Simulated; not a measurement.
All-electron atom: Tb3+ in [Xe] 4f8.

Calculated with a radial shooting solver on a logarithmic mesh with Libxc functionals: Dirac Kohn-Sham, PBE, spin-unpolarised, spherical densities, point nucleus; open shells fill j = l - 1/2 first.

Energy parts (hartree):
| part | energy |
|---|---|
| total | -11717.3741 |
| kinetic | 12817.4204 |
| electron-nucleus | -28776.1807 |
| Hartree | 4497.6429 |
| exchange-correlation | -256.2568 |

Orbitals (lengths in bohr, moments of r in powers of bohr; <r^-3> diverges for s and p1/2; r(max) is where P^2 peaks):
orbital  occ.  eigenvalue (hartree)      <r^2>  <r^-3>      <r>   r(max)  small-component weight
1s1/2       2             -1904.985  0.0006315       -  0.02150  0.01364                5.88e-02
2s1/2       2             -316.5957   0.009828       -  0.09095  0.07766                1.30e-02
2p1/2       2             -300.8887   0.007125       -  0.07589  0.05859                1.31e-02
2p3/2       4             -273.4523   0.008355   10440  0.08284  0.06451                1.21e-02
3s1/2       2             -71.15221    0.06537       -   0.2389   0.2200                4.14e-03
3p1/2       2             -64.32901    0.06080       -   0.2286   0.2073                4.08e-03
3p3/2       4             -58.66581    0.06781    2230   0.2418   0.2198                3.81e-03
3d3/2       4             -46.92292    0.05395   375.9   0.2141   0.1744                3.69e-03
3d5/2       6             -45.68771    0.05591   332.8   0.2182   0.1779                3.61e-03
4s1/2       2             -15.04388     0.3304       -   0.5409   0.5049                1.32e-03
4p1/2       2             -12.37001     0.3470       -   0.5521   0.5087                1.24e-03
4p3/2       4             -11.10562     0.3854   498.8   0.5820   0.5352                1.14e-03
4d3/2       4              -6.70353     0.4400   71.58   0.6157   0.5415                9.75e-04
4d5/2       6              -6.47442     0.4551   62.44   0.6263   0.5501                9.49e-04
4f5/2       6              -1.26754     0.8777   9.059   0.8235   0.5480                5.72e-04
4f7/2       2              -1.23636     0.9039   8.721   0.8349   0.5529                5.61e-04
5s1/2       2              -2.80479      1.896       -    1.299    1.171                2.84e-04
5p1/2       2              -2.06085      2.356       -    1.444    1.272                2.29e-04
5p3/2       4              -1.88356      2.649   69.22    1.531    1.347                2.05e-04

The highest occupied level is 4f7/2 at -33.643 eV. Summed over all electrons, <r^2> = 34.70 bohr^2, which gives a Langevin (diamagnetic) susceptibility term of -27.5 x 10^-6 cm^3/mol. The density falls to 0.001 e/bohr^3 at r = 3.22 bohr. For comparison, the ionisation energy in NIST's Atomic Spectra Database is 39.33 eV (semi-empirical). In exact Kohn-Sham theory the highest level is minus the ionisation energy, but local and semilocal functionals leave it too shallow, through self-interaction and a potential that decays too fast; potentials with the right tail come closer.

Beside tabulated values, note that spin-unpolarised runs miss the spin-polarisation part of the exchange energy of open shells.

Time and hardware: the run behind this took 0.18 s (wall time) on one thread (processor not recorded).
